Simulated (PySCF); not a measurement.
**A fit for the $^{29}$Si shielding**

GIAO PBE0/pcSseg-1 on PBE0-D3(BJ)/def2-SVP geometries (PySCF 2.14, gas phase, non-relativistic):

```tsv
SMILES	Hirshfeld charge (e) of Si	σ(Si) (ppm)
O=C/C=C/O[SiH3]	0.417	370.4
[SiH3]O/C=C\C1CC1	0.393	380.8
C/C=C/O[SiH3]	0.386	389.4
CS(=O)(=O)/C=C\O[SiH3]	0.369	388.7
FC(F)=C(F)/C=C\O[SiH3]	0.403	378.8
FC(F)(F)S/C=C/O[SiH3]	0.404	383.4
[SiH3]O/C=C\CCl	0.403	377.5
CS/C=C/O[SiH3]	0.387	389.1
```

(1) Fit σ(Si) as a line in the Hirshfeld charge of Si. How well does it hold?

(2) A further member, `[SiH3]O/C=C/N1CCCC1`, has x = 0.375. What does the line predict, and what does the calculation give?

## Answers

(1) σ = 538.5 − 395.3 x, with x in e; correlation -0.86, rms deviation 3.2 ppm, largest 4.6 ppm at `FC(F)(F)S/C=C/O[SiH3]`. A charge says how many electrons sit at the atom, not how easily they circulate, so such a line holds only within like compounds.

(2) The line gives 390.3 ppm; the calculation 392.5 ppm, a difference of 2.2 ppm, within the usual scatter of the fit.

Cost: 9 timed runs behind this (PBE0/pcSseg-1 NMR shielding; inputs of 12 to 22 atoms) needed 11 to 53 s of wall time each (median 23 s), on one thread of various Arm Neoverse processors. The hosts were shared with other jobs.
